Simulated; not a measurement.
All-electron atom: Rn2+ in [Hg] 6p4. All-electron calculation, Dirac Kohn-Sham, PBEsol, spin-unpolarised, spherical densities, finite nucleus; open shells fill j = l - 1/2 first; Fermi nuclear charge, rms radius 5.6915 fm. Program: a radial shooting solver on a logarithmic mesh with Libxc functionals.

Normalised radial functions P(r) = r R(r) (large component), r in bohr:

| r | 5d5/2 | 6p3/2 |
|---|---|---|
| 0.001671 | 0.0000 | 0.0020 |
| 0.002265 | 0.0001 | 0.0035 |
| 0.003046 | 0.0002 | 0.0060 |
| 0.004128 | 0.0005 | 0.0101 |
| 0.005549 | 0.0012 | 0.0167 |
| 0.007521 | 0.0028 | 0.0272 |
| 0.01011 | 0.0063 | 0.0424 |
| 0.0137 | 0.0139 | 0.0639 |
| 0.01842 | 0.0291 | 0.0896 |
| 0.02497 | 0.0591 | 0.1152 |
| 0.03357 | 0.1111 | 0.1269 |
| 0.0455 | 0.1948 | 0.1055 |
| 0.06117 | 0.2992 | 0.0351 |
| 0.0829 | 0.3892 | -0.0785 |
| 0.1115 | 0.3765 | -0.1681 |
| 0.1511 | 0.1662 | -0.1373 |
| 0.2031 | -0.2146 | 0.0441 |
| 0.2752 | -0.5483 | 0.2340 |
| 0.3701 | -0.4833 | 0.1832 |
| 0.5015 | 0.0746 | -0.1337 |
| 0.6743 | 0.7548 | -0.3801 |
| 0.9139 | 1.0962 | -0.2289 |
| 1.229 | 0.9326 | 0.2459 |
| 1.665 | 0.5257 | 0.6753 |
| 2.239 | 0.2029 | 0.7537 |
| 3.034 | 0.0472 | 0.5167 |
| 4.079 | 0.0062 | 0.2263 |
| 5.529 | 0.0003 | 0.0563 |
| 7.433 | 0.0000 | 0.0073 |

5d5/2: eigenvalue -63.448 eV, 2 radial nodes at r = 0.174, 0.486 bohr, <r> = 1.09 bohr, 90 % of the charge inside 1.61 bohr. 6p3/2: eigenvalue -23.532 eV, 4 radial nodes at r = 0.0677, 0.191, 0.448, 1.07 bohr, <r> = 2.32 bohr, 90 % of the charge inside 3.35 bohr.

The run behind this needed 0.23 s on one thread of Arm Neoverse N1. The host was shared with other jobs.
